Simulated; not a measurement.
Reactions of C$_{2}$H$_{8}$GaN (`C[NH][GaH][CH3]`).

Isolated molecules relaxed with PBE0-D4/def2-TZVP; ΔE leaves out vibrations. CCSD(T)/CBS adds triple-zeta CCSD(T) − MP2 to the extrapolated MP2 energy (def2 sets, frozen cores). This one scheme is used for every species. DFT in def2-TZVPP. B3LYP here is the variant with VWN-RPA as its local correlation; programs differ in this. For Br, Ga, Ge outer-core shells are correlated without core-valence functions, which leaves a few kJ/mol of doubt a bond. Scalar relativity is left out up to krypton. One conformer a species, not always the lowest. Close contacts that the SMILES don't draw, and that count in the energies: Br···Ga 2.83 Å in `[CH3][GaH][CH2]Br`.

```csv
reaction,CCSD(T)/CBS(def2) (kJ/mol)
`C[NH][GaH][CH3]` → `[CH3][Ga]([CH3])[NH2]`,?
`C[NH][GaH][CH3]` + `CC(C)CF` → `C[NH][GaH][CH2]F` + `CC(C)C`,37
`C[NH][GaH][CH3]` + `SS` → `[CH3][GaH][S]S` + CH₃NH₂,-45
`C[NH][GaH][CH3]` + `BCBF` → `B[CH2][GaH][CH3]` + `CNBF`,-90
`C[NH][GaH][CH3]` + `BO[SiH3]` → `C[NH][GaH2]` + `BO[SiH2]C`,-14
`C[NH][GaH][CH3]` + `C[CH2][AlH][SH]` → `C[NH][GaH][SH]` + `C[CH2][AlH][CH3]`,?
`C[NH][GaH][CH3]` + H–F → `[CH3][GaH][F]` + CH₃NH₂,-43
`C[NH][GaH][CH3]` + H₂ → `[CH3][GaH2]` + CH₃NH₂,?
`C[NH][GaH][CH3]` + `NB1CS1` → `[CH3][GaH][B]1CS1` + `CNN`,310
`C[NH][GaH][CH3]` + `[CH3][GeH2][CH2]Br` → `[CH3][GaH][CH2]Br` + `C[NH][GeH2][CH3]`,42
```

Task: Fill in the missing values. (An estimate is asked.)

Result: The calculation gave: `C[NH][GaH][CH3]` → `[CH3][Ga]([CH3])[NH2]`: -77.6 kJ/mol; `C[NH][GaH][CH3]` + `C[CH2][AlH][SH]` → `C[NH][GaH][SH]` + `C[CH2][AlH][CH3]`: +28.8 kJ/mol; `C[NH][GaH][CH3]` + H₂ → `[CH3][GaH2]` + CH₃NH₂: +44.3 kJ/mol.

Largest T1 diagnostic: 0.015, for `[CH3][GaH][B]1CS1`.

Wall times of runs on species here (2 to 14 atoms): PBE0-D4/def2-TZVPP single point (27 runs), 0.05 to 8.5 s each; PBE0-D4/def2-TZVP vibrational analysis (23 runs), 0.15 s to 6.4 min each. They ran on 2 to 4 threads of various AMD EPYC, Arm Neoverse and Intel Xeon processors (where recorded). Some hosts were shared with other jobs. The program was a development build.
